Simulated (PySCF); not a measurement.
# CH7FGeOSi

CH7FGeOSi is a small molecule, neutral, singlet. The structure, one conformer, was relaxed in the gas phase by PBE0-D3(BJ)/def2-SVP. No frequency run checks that it is a minimum.

SMILES: C[SiH](F)[O][GeH3]

```
atom   x (Å)   y (Å)   z (Å)
 Si1   0.730  -0.625   0.429
  C2   2.012   0.592  -0.130
  O3  -0.715   0.113   0.687
 Ge4  -2.303   0.102  -0.127
  F5   0.511  -1.722  -0.759
  H6   1.130  -1.380   1.645
  H7   1.686   1.094  -1.054
  H8   2.975   0.097  -0.325
  H9   2.170   1.364   0.640
 H10  -2.840  -1.338  -0.156
 H11  -3.194   1.021   0.719
 H12  -2.123   0.654  -1.552
```

Shieldings: GIAO PBE0/pcSseg-1. Shifts are against computed references at the same level: C TMS (σ 184.4 ppm), H TMS (σ 31.27 ppm), Si TMS (σ 352.0 ppm). Core levels by delta-SCF with SCAN, pcX-2 on the ionised atom and pcseg-1 elsewhere, spin-free X2C (2p3/2 is the spin-free 2p value less a third of a first-order spin-orbit splitting); from the vacuum level, for chosen atoms.

Give the shieldings and core levels atom by atom.


```
      atoms              bonded to  σ (ppm)  δ (ppm)  core level (eV)
        Si1  1 C + 1 F + 1 O + 1 H    354.6     -2.6     2p3/2 107.95
         C2             1 Si + 3 H    183.6      0.8        1s 290.46
         O3            1 Ge + 1 Si    299.5        -        1s 537.53
        Ge4              1 O + 3 H   1416.8        -                -
         F5                   1 Si    329.9        -        1s 692.02
         H6                   1 Si    26.24     5.03                -
   H7 H8 H9                    1 C    31.03     0.24                -
H10 H11 H12                   1 Ge    26.04     5.23                -
```

Values are those of this one static structure, with the three H of a rotating XH3 group averaged; atoms that internal rotation interchanges would show their mean in an NMR spectrum.

By CAM-B3LYP/def2-SVPD (TDDFT singlets, Tamm-Dancoff triplets, ionisation by delta-SCF), where does absorption start, and what does vertical ionisation take?

The lowest singlet lies at 7.25 eV (f 0.007), the strongest of the first 6 at 8.55 eV (f 0.140), the lowest triplet at 6.86 eV; vertical ionisation takes 10.57 eV.

Shieldings and excitations lack spin-orbit coupling, which matters at and next to atoms heavier than Zn.

The 3 runs behind this took 3.9 min in all, one thread each of Intel Xeon Platinum 8259CL on a shared host, launched as `OMP_NUM_THREADS=1 python cluster_run.py task.json out`.
